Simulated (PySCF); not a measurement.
Species: C6H7N3.
Cartesian coordinates in Å at the GFN2-xTB level; atoms count from 1:
```
atom  x, y, z in Å
C1    -1.7074    2.8580   -0.8677
C2    -0.9989    1.9293   -0.5912
C3    -0.2184    0.8114   -0.2547
N4     1.1148    0.7855   -0.2858
N5     1.4338   -0.4233    0.0997
C6     2.7891   -0.8729    0.1787
N7     0.4137   -1.2045    0.3833
C8    -0.6644   -0.4629    0.1738
C9    -2.0504   -0.9454    0.3794
H10   -2.3102    3.6803   -1.1131
H11    2.8607   -1.6283    0.9588
H12    3.4255   -0.0212    0.4104
H13    3.1043   -1.3088   -0.7725
H14   -2.5582   -0.3262    1.1184
H15   -2.6130   -0.8862   -0.5518
H16   -2.0285   -1.9758    0.7230
```

Probes without a nucleus sit at each ring's centroid and 1 Å off its mean plane on both sides; NICS is minus the shielding there, NICSzz its component along the normal. Level: GIAO PBE0/pcSseg-1 (PySCF, non-relativistic, gas phase) on the GFN2-xTB geometry, one conformer.

Ring bond lengths (Å), with Mayer bond orders in brackets: C3–N4 1.334 (1.40), N4–N5 1.308 (1.26), N5–N7 1.316 (1.21), N7–C8 1.325 (1.51), C8–C3 1.416 (1.27).

Q: What do the NICS probes read (ppm)?

A: 
```tsv
ring	type	NICS(0)	NICS(1), two faces	NICS(1)zz, two faces	rms pucker (Å)	centre to ring atoms, mean (Å)
C3–N4–N5–N7–C8	5-membered ring with 3 N; formal bonds all aromatic	-12.6	-12.6 / -12.6	-29.8 / -30.2	0.00	1.14
```

Q: What do they say, and how far can they be read as aromaticity?

A: 
- C3–N4–N5–N7–C8: mean NICS(1)zz -30.0 ppm, shielded. For a flat ring without four-coordinate atoms the NICS criterion counts such a value as aromatic.

Q: And the bond-length index? HOMA = 1 − mean of α(R − Ropt)² over the ring bonds, with Krygowski's 1993 parameters (CC: Ropt 1.388 Å, α 257.7 Å⁻²; CN: Ropt 1.334 Å, α 93.52 Å⁻²; NN: Ropt 1.309 Å, α 130.33 Å⁻²).

A: 
- C3–N4–N5–N7–C8: HOMA 0.96; the largest term is that of C8–C3, α(R − Ropt)² = 0.21. The geometric and the magnetic index point the same way.

Q: Give the inner angles of the rings and the Hirshfeld charges of the ring atoms.

A: 
- C3–N4–N5–N7–C8: C3 107.7° (+0.010 e), N4 104.8° (-0.126 e), N5 115.0° (+0.100 e), N7 105.3° (-0.138 e), C8 107.2° (+0.035 e); sum 540.0° against 540° for a flat convex ring.

Q: What are the shieldings of the ring atoms and their hydrogens in the same run (means over atoms taken as equivalent)?

A: 
| atoms | environment | σ isotropic (ppm) |
| --- | --- | --- |
| C3 | substituted aromatic carbon | 53.0 |
| N4 | pyridine-type nitrogen | -112.6 |
| N5 | pyrrole-type nitrogen | 3.9 |
| N7 | pyridine-type nitrogen | -93.4 |
| C8 | substituted aromatic carbon | 31.6 |

Time and hardware: the PBE0/pcSseg-1 NMR shielding run behind this (16 atoms in its input) needed 84 s of wall time on one thread (processor not recorded).
